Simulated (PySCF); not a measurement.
Md⁹⁷⁺ (mendelevium, charge +97): Hartree-Fock from Schrödinger to Dirac-Coulomb-Breit

Occupied: 1s1/2, 2s1/2. Hartree-Fock calculated with PySCF 2.14 in an uncontracted even-tempered set (18 s from 35 bohr⁻², ratio 2.3; 16 p from 42 bohr⁻², ratio 2.3), Gaussian nucleus throughout. NR is non-relativistic, sf-X2C the spin-free one-electron X2C Hamiltonian, X2C adds the bare one-electron spin-orbit term, X2C-SNSO screens it by Boettger's factors, DC is four-component Dirac-Coulomb, and the Gaunt and Breit terms are added at first order (total energies over the DC spinors, levels after relaxing the spinors in that mean field). QED terms are absent. Levels marked empty are virtual spinors of this ion.

| Hamiltonian | E (hartree) |
| --- | --- |
| NR | -12591.4902 |
| sf-X2C | -15084.4210 |
| X2C | -15084.4210 |
| X2C-SNSO | -15084.4210 |
| DC | -15097.2516 |
| DC+Gaunt | -15075.9464 |
| DC+Breit | -15076.4658 |

```json
{"level (eV)": "1s1/2", "NR": "-135978.5", "sf-X2C": "-161134.5", "X2C": "-161134.5", "X2C-SNSO": "-161134.5", "DC": "-161434.5", "DC+Gaunt": "-160928.0", "DC+Breit": "-160934.7"}
{"level (eV)": "2s1/2", "NR": "-33200.9", "sf-X2C": "-41083.1", "X2C": "-41083.1", "X2C-SNSO": "-41083.1", "DC": "-41128.0", "DC+Gaunt": "-41060.7", "DC+Breit": "-41067.7"}
{"level (eV)": "2p1/2 (empty)", "NR": "-32623.6", "sf-X2C": "-35215.8", "X2C": "-40336.7", "X2C-SNSO": "-40191.8", "DC": "-40257.9", "DC+Gaunt": "-40138.4", "DC+Breit": "-40151.4"}
{"level (eV)": "2p3/2 (empty)", "NR": "-32623.6", "sf-X2C": "-35215.8", "X2C": "-33596.8", "X2C-SNSO": "-33625.4", "DC": "-33634.0", "DC+Gaunt": "-33579.9", "DC+Breit": "-33593.4"}
{"level (eV)": "3s1/2 (empty)", "NR": "-14456.3", "sf-X2C": "-17089.0", "X2C": "-17089.0", "X2C-SNSO": "-17089.0", "DC": "-17101.1", "DC+Gaunt": "-17082.9", "DC+Breit": "-17085.8"}
```

Question: How large are the two-electron picture-change error of X2C and the Breit correction in the total energy?

Answer: X2C-1e lies 12.8307 hartree above Dirac-Coulomb; Gaunt adds 21.3052 and the full Breit term 20.7859 hartree.

```tsv
interval (eV)	X2C	X2C-SNSO	DC	DC+Gaunt	DC+Breit
2p3/2 − 2p1/2	6740	6566	6624	6559	6558
```

Weight of the small component: 1s1/2 0.160, 2s1/2 0.0405, 2p1/2 0.0403, 2p3/2 0.0335, 3s1/2 0.0168.

Koopmans' value for the highest occupied level at DC+Breit: 41067.7 eV, against an ionisation energy of 41000 ± 400 eV (theoretical estimate listed by NIST; NIST Atomic Spectra Database, ionization energies); the former lacks relaxation, correlation, QED and recoil.

The whole ladder took 140 s of wall time on 1 thread of Intel(R) Xeon(R) Platinum 8375C CPU @ 2.90GHz (shared host), launched as `OMP_NUM_THREADS=1 python relrun2.py TASK.json OUT` (a driver that calls PySCF for each Hamiltonian).
